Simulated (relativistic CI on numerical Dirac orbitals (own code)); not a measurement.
# Sensitivity of the levels of Lv LXXVIII to α and to the nuclear radius

Method of calculation: Dirac-Coulomb-Breit CI, KLI orbitals optimised for each configuration, derivatives by finite differences, unscaled Slater integrals, QED left out (own radial code, finite nucleus).

Configuration list (outside the closed core [Ar] 3d10): 4s2 4p6 4d3, 4s2 4p6 4d2 4f, 4s2 4p6 4d 4f2, 4s2 4p5 4d4, 4s 4p6 4d4, 4s2 4p6 4d 4f 5s, 4s2 4p6 4d2 5s, 4p6 4d5. Levels of other configurations are missing.

With x = (α/α₀)² − 1 an excitation energy changes as ω = ω₀ + qx; K = 2q/ω₀ is the relative enhancement. Terms are leading LS components, so labels can repeat. The field-shift factor is F = δν/δ⟨r²⟩ for the transition from the lowest level.

Lowest level 4s2 4p6 4d3 2D_3/2.

| Level | ω₀ (cm⁻¹) | q (cm⁻¹) | K | F (GHz/fm²) |
| --- | --- | --- | --- | --- |
| 4s2 4p6 4d3 4F_5/2 | 1479384 | 1.618e+06 | 2.19 | 632 |
| 4s2 4p6 4d3 4P_3/2 | 1510702 | 1.617e+06 | 2.14 | 631 |
| 4s2 4p6 4d3 2H_9/2 | 1542248 | 1.609e+06 | 2.09 | 640 |
| 4s2 4p6 4d3 4P_1/2 | 1545134 | 1.617e+06 | 2.09 | 628 |
| 4s2 4p6 4d3 2G_7/2 | 1547128 | 1.615e+06 | 2.09 | 634 |
| 4s2 4p6 4d3 2D_5/2 | 1697075 | 1.628e+06 | 1.92 | 641 |
| 4s2 4p5 4d4 2P°_3/2 | 2701731 | 294600 | 0.218 | 762 |
| 4s2 4p6 4d3 4F_7/2 | 3009782 | 3.235e+06 | 2.15 | 1270 |
| 4s2 4p6 4d3 4F_9/2 | 3044974 | 3.234e+06 | 2.12 | 1270 |
| 4s2 4p6 4d3 4P_3/2 | 3067986 | 3.241e+06 | 2.11 | 1260 |
| 4s2 4p6 4d3 4P_5/2 | 3087565 | 3.238e+06 | 2.1 | 1260 |
| 4s2 4p6 4d3 2P_1/2 | 3087599 | 3.24e+06 | 2.1 | 1270 |
| 4s2 4p6 4d3 2H_11/2 | 3102421 | 3.229e+06 | 2.08 | 1280 |

At this charge energies of transitions that change n are usually good to better than 1 %, and those within a shell (Δn = 0) to a few per cent.
